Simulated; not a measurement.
Steps of a relaxation of C4H10GaN, SMILES `CC#[N+][GaH-]([CH3])[CH3]` with RKS PBE-D4/def2-SVP.

```sh
$ dft run in.yaml --threads 4 --pin off --events-out ev --progress --plain --max-ram 11315MiB
```

```yaml
crystal:
  periodic: [false, false, false]
  atoms:
    - {symbol: C, position_ang: [0.987800, -1.487700, 2.974900]}
    - {symbol: C, position_ang: [0.652800, -0.691800, 1.741200]}
    - {symbol: N, position_ang: [0.399800, -0.091200, 0.762400]}
    - {symbol: Ga, position_ang: [0.143400, 0.878200, -0.787300]}
    - {symbol: C, position_ang: [0.531100, -0.258500, -2.390200]}
    - {symbol: C, position_ang: [-1.873200, 1.343800, -0.842300]}
    - {symbol: H, position_ang: [0.028100, -1.575900, 3.543700]}
    - {symbol: H, position_ang: [1.394600, -2.418700, 2.689700]}
    - {symbol: H, position_ang: [1.679300, -0.869300, 3.621300]}
    - {symbol: H, position_ang: [0.947400, 2.219200, -0.778900]}
    - {symbol: H, position_ang: [-0.086300, -1.180400, -2.334700]}
    - {symbol: H, position_ang: [0.329100, 0.325100, -3.282700]}
    - {symbol: H, position_ang: [1.558400, -0.483700, -2.357800]}
    - {symbol: H, position_ang: [-2.498700, 0.406700, -0.809800]}
    - {symbol: H, position_ang: [-2.091500, 1.879300, -1.765500]}
    - {symbol: H, position_ang: [-2.124900, 1.982400, 0.060100]}
basis:
  gaussian: {orbitals: def2-SVP}
hamiltonian: {xc: pbe, dispersion: d4}
relax: {f_tol: 0.03, max_steps: 200}
```

Positions (Å) and forces (eV/Å) along the path, 6 of 6 steps:

```xyz
16
step=1 energy=-58151.5823 eV
C     0.988   -1.488    2.975   -1.383    3.357   -0.246
C     0.653   -0.692    1.741    0.281   -0.479    0.511
N     0.400   -0.091    0.762    0.755   -1.520    2.603
Ga    0.143    0.878   -0.787   -1.770    1.694   -2.912
C     0.531   -0.259   -2.390   -1.447   -0.173    1.158
C    -1.873    1.344   -0.842    0.291   -0.733    1.608
H     0.028   -1.576    3.544    0.330   -0.321   -0.104
H     1.395   -2.419    2.690    0.752   -1.715   -0.317
H     1.679   -0.869    3.621   -0.220   -0.520   -0.482
H     0.947    2.219   -0.779    0.490    0.231    0.405
H    -0.086   -1.180   -2.335    0.127    0.066   -0.292
H     0.329    0.325   -3.283   -0.315    0.332   -0.564
H     1.558   -0.484   -2.358    2.034   -0.741   -0.191
H    -2.499    0.407   -0.810    0.207    0.484   -0.010
H    -2.091    1.879   -1.766   -0.076    0.373   -0.471
H    -2.125    1.982    0.060   -0.057   -0.335   -0.696
16
step=2 energy=-58152.1244 eV
C     0.951   -1.433    2.910   -0.515    1.215   -0.318
C     0.638   -0.655    1.697    0.058   -0.349    0.340
N     0.389   -0.055    0.724    0.520   -0.995    1.704
Ga    0.087    0.948   -0.874   -0.679    1.039   -1.538
C     0.603   -0.322   -2.367   -0.514    0.231    0.548
C    -1.920    1.352   -0.745    0.373   -0.243    0.277
H     0.012   -1.576    3.492    0.156   -0.120   -0.082
H     1.387   -2.393    2.626    0.215   -0.468   -0.027
H     1.655   -0.842    3.539   -0.030   -0.214   -0.112
H     1.055    2.219   -0.666   -0.059   -0.159    0.062
H    -0.020   -1.239   -2.359    0.006    0.013   -0.073
H     0.389    0.253   -3.281   -0.039   -0.006   -0.363
H     1.661   -0.597   -2.371    0.439   -0.104    0.020
H    -2.547    0.430   -0.729    0.126    0.114   -0.054
H    -2.141    1.901   -1.675   -0.235    0.156   -0.164
H    -2.222    1.988    0.122    0.177   -0.110   -0.218
16
step=3 energy=-58152.3210 eV
C     0.955   -1.465    2.977   -0.017    0.006   -0.020
C     0.638   -0.738    1.769   -0.449    1.016   -1.737
N     0.384   -0.145    0.778    0.529   -0.815    1.627
Ga    0.048    1.026   -0.972    0.120    0.555   -0.361
C     0.580   -0.279   -2.388    0.090   -0.055    0.042
C    -1.912    1.377   -0.792   -0.019    0.018    0.105
H     0.032   -1.632    3.564   -0.018   -0.050    0.079
H     1.409   -2.439    2.716    0.024   -0.075    0.052
H     1.672   -0.878    3.583    0.039   -0.007    0.072
H     1.039    2.329   -0.778   -0.265   -0.535    0.144
H    -0.013   -1.216   -2.351    0.011   -0.016    0.016
H     0.393    0.190   -3.376    0.003    0.015   -0.009
H     1.659   -0.536   -2.345   -0.022   -0.036   -0.015
H    -2.509    0.444   -0.738    0.002   -0.006    0.021
H    -2.248    1.932   -1.693    0.005    0.014   -0.004
H    -2.151    2.006    0.090   -0.033   -0.026   -0.011
16
step=4 energy=-58152.3522 eV
C     0.965   -1.465    2.985    0.034   -0.047    0.058
C     0.688   -0.703    1.789    0.341   -0.972    1.513
N     0.462   -0.105    0.835   -0.491    1.241   -1.982
Ga    0.017    1.042   -1.024    0.265    0.259    0.100
C     0.581   -0.289   -2.404    0.013   -0.019    0.058
C    -1.938    1.389   -0.804    0.028   -0.038    0.062
H     0.025   -1.632    3.544   -0.034   -0.045    0.085
H     1.404   -2.441    2.707    0.027   -0.076    0.049
H     1.678   -0.913    3.624    0.049    0.000    0.086
H     1.029    2.277   -0.730   -0.178   -0.261    0.000
H    -0.024   -1.218   -2.372    0.004   -0.018    0.001
H     0.418    0.177   -3.399    0.004   -0.010   -0.042
H     1.655   -0.558   -2.338   -0.023   -0.002    0.017
H    -2.534    0.455   -0.771   -0.015   -0.008    0.010
H    -2.275    1.965   -1.691   -0.028    0.015   -0.016
H    -2.174    1.997    0.093    0.005   -0.019    0.001
16
step=5 energy=-58152.3894 eV
C     0.950   -1.445    2.948    0.032   -0.058   -0.010
C     0.663   -0.687    1.746   -0.063    0.084   -0.179
N     0.431   -0.080    0.776    0.025   -0.068    0.113
Ga    0.026    1.055   -1.029    0.138    0.098    0.058
C     0.590   -0.296   -2.390    0.041    0.034   -0.074
C    -1.929    1.380   -0.782   -0.022    0.063   -0.065
H     0.018   -1.619    3.520   -0.017   -0.006    0.025
H     1.395   -2.424    2.680   -0.010    0.016    0.017
H     1.665   -0.890    3.584    0.022    0.014    0.040
H     1.044    2.255   -0.689   -0.100   -0.103   -0.045
H    -0.021   -1.221   -2.350   -0.010    0.000    0.019
H     0.448    0.149   -3.400    0.023   -0.044    0.031
H     1.661   -0.577   -2.302   -0.052    0.018    0.007
H    -2.514    0.439   -0.748    0.003   -0.021    0.000
H    -2.297    1.968   -1.652   -0.013   -0.026    0.050
H    -2.153    1.969    0.131    0.003    0.000    0.014
16
step=6 energy=-58152.3929 eV
C     0.944   -1.442    2.936   -0.004   -0.001   -0.003
C     0.659   -0.683    1.732    0.005   -0.011    0.015
N     0.433   -0.071    0.765   -0.003    0.002   -0.004
Ga    0.030    1.068   -1.040   -0.006    0.020   -0.024
C     0.597   -0.297   -2.389   -0.015   -0.004    0.021
C    -1.929    1.383   -0.774    0.014   -0.022    0.003
H     0.012   -1.615    3.509    0.000    0.001   -0.002
H     1.388   -2.423    2.672   -0.001    0.001   -0.001
H     1.659   -0.888    3.577   -0.003    0.003   -0.007
H     1.034    2.266   -0.715    0.005    0.005    0.002
H    -0.030   -1.211   -2.338    0.002   -0.005   -0.001
H     0.487    0.123   -3.411    0.002    0.007   -0.006
H     1.659   -0.592   -2.267    0.007   -0.003    0.001
H    -2.499    0.431   -0.753   -0.004    0.000    0.003
H    -2.325    1.986   -1.618    0.002    0.006   -0.004
H    -2.142    1.942    0.159   -0.002    0.001    0.007
```

Run time 16 s (4 threads of an Arm Neoverse V1 on a shared host); peak host memory 0.22 GiB.
